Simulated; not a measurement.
Reactions of F₂GeH₄OSi, SMILES `[F][GeH]([F])[O][SiH3]`.

Gas-phase electronic energies from the program, PBE0-D4/def2-TZVP geometries. CCSD(T)/CBS adds triple-zeta CCSD(T) − MP2 to the extrapolated MP2 energy (def2 sets, frozen cores). This one scheme is used for every species. Functionals use def2-TZVPP. B3LYP here is the variant with VWN-RPA as its local correlation; programs differ in this. For Ge outer-core shells are correlated without core-valence functions, which leaves a few kJ/mol of doubt a bond. Scalar relativity is left out up to krypton. One conformer a species, not always the lowest.

| reaction | CCSD(T)/CBS(def2) (eV) |
| --- | --- |
| `[F][GeH]([F])[O][SiH3]` → `[F][Ge][F]` + `O[SiH3]` | ? |
| `[F][GeH]([F])[O][SiH3]` + HCl → `[F][GeH]([Cl])[O][SiH3]` + H–F | -0.08 |
| `[F][GeH]([F])[O][SiH3]` + `C#CS` → `C#CS[SiH3]` + `[OH][GeH]([F])[F]` | 0.39 |
| `[F][GeH]([F])[O][SiH3]` → H–F + `[F][Ge][O][SiH3]` | ? |
| `[F][GeH]([F])[O][SiH3]` + `O[SiH](Cl)Cl` → `[SiH3]O[SiH](Cl)Cl` + `[OH][GeH]([F])[F]` | -0.07 |
| `[F][GeH]([F])[O][SiH3]` → F₂ + `[SiH3][O][GeH]` | 8.32 |
| `[F][GeH]([F])[O][SiH3]` + H–F → `[F][GeH]([F])[F]` + `O[SiH3]` | 0.00 |
| `[F][GeH]([F])[O][SiH3]` + `O[SiH2][NH][AlH2]` → `[AlH2][NH][SiH2]O[SiH3]` + `[OH][GeH]([F])[F]` | -0.08 |
| `[F][GeH]([F])[O][SiH3]` + H₂ → `[F][GeH2][F]` + `O[SiH3]` | 0.47 |
| `[F][GeH]([F])[O][SiH3]` + `[F][GeH]1[BH][CH2]1` → `[F][Ge]1([SiH3])[BH][CH2]1` + `[OH][GeH]([F])[F]` | ? |

**Question.** Fill in the missing values. (Best estimate.)

**Answer.** The program gave: `[F][GeH]([F])[O][SiH3]` → `[F][Ge][F]` + `O[SiH3]`: +0.97 eV; `[F][GeH]([F])[O][SiH3]` → H–F + `[F][Ge][O][SiH3]`: +1.04 eV; `[F][GeH]([F])[O][SiH3]` + `[F][GeH]1[BH][CH2]1` → `[F][Ge]1([SiH3])[BH][CH2]1` + `[OH][GeH]([F])[F]`: +0.74 eV.

Largest T1 diagnostic: 0.015, for `[F][Ge][F]`.

Wall times of runs on species here (2 to 13 atoms): PBE0-D4/def2-TZVPP single point (21 runs), 0.05 to 8.5 s each on 2 to 4 threads; CCSD(T)/def2-TZVPP single point (20 runs), 0.1 s to 5.3 min each on 2 to 4 threads, plus one NVIDIA H100 GPU for 3 of the runs; PBE0-D4/def2-TZVP relaxation (21 runs), 0.15 s to 1.7 min each on 2 to 4 threads; PBE0-D4/def2-TZVP vibrational analysis (19 runs), 0.15 s to 2.5 min each on 2 to 4 threads. They ran on various AMD EPYC, Arm Neoverse and Intel Xeon processors (where recorded). Some hosts and some GPUs were shared, and the program was a development build.
